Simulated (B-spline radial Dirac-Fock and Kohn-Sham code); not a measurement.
## The Bh atom: differential elastic cross section for electrons at 5 keV

The computed values come from a radial B-spline solver: relativistic (Dirac) partial waves in the static field of the Dirac-Fock atom with Furness-McCarthy exchange, without polarisation or absorption potentials.

Input file task.json (cfg lists n, l and occupation; rrms is the nuclear radius in fm):

```json
{"items": [{
  "Z": 107,
  "q": 0,
  "cfg": [[1, 0, 2], [2, 0, 2], [2, 1, 6], [3, 0, 2], [3, 1, 6], [3, 2, 10], [4, 0, 2], [4, 1, 6], [4, 2, 10], [4, 3, 14], [5, 0, 2], [5, 1, 6], [5, 2, 10], [5, 3, 14], [6, 0, 2], [6, 1, 6], [6, 2, 5], [7, 0, 2]],
  "A": 270,
  "rrms": 5.9733,
  "do": "elastic",
  "energies": [[5000, 0]],
  "theta": [0, 1, 2, 3, 5, 7, 10, 15, 20, 25, 30, 40, 50, 60, 70, 80, 90, 100, 110, 120, 130, 140, 150, 160, 170, 180]
}]}
```

Command: `python xray2_run.py task.json out`

```
θ (°)  dσ/dΩ (Å²/sr)  Sherman function
    0           91.7             0.000
    1           80.5             0.000
    2           56.8             0.000
    3           35.3             0.000
    5           12.8             0.000
    7           5.35             0.001
   10           1.90             0.003
   15          0.592             0.007
   20          0.275            -0.001
   25          0.153            -0.021
   30         0.0940            -0.041
   40         0.0451            -0.002
   50         0.0256             0.121
   60         0.0145             0.143
   70        0.00891            -0.105
   80        0.00799            -0.326
   90        0.00949            -0.186
  100         0.0103             0.049
  110        0.00822             0.278
  120        0.00414             0.548
  130        0.00162             0.276
  140        0.00485            -0.438
  150         0.0155            -0.260
  160         0.0308            -0.139
  170         0.0443            -0.061
  180         0.0498             0.000
```

The total elastic cross section is 1.59 Å², the first transport cross section 0.160 Å² and the second, weighted with (3/2) sin²θ, 0.192 Å². The mean deflection is ⟨1 − cos θ⟩ = 0.101, and 4.0 % of the collisions scatter beyond 90°.

On this grid of angles the cross section has minima near 80°, 130°.

Phase shifts modulo π (rad) for κ = −1 to −5: 0.664, 1.543, -0.176, 1.504, 0.363.
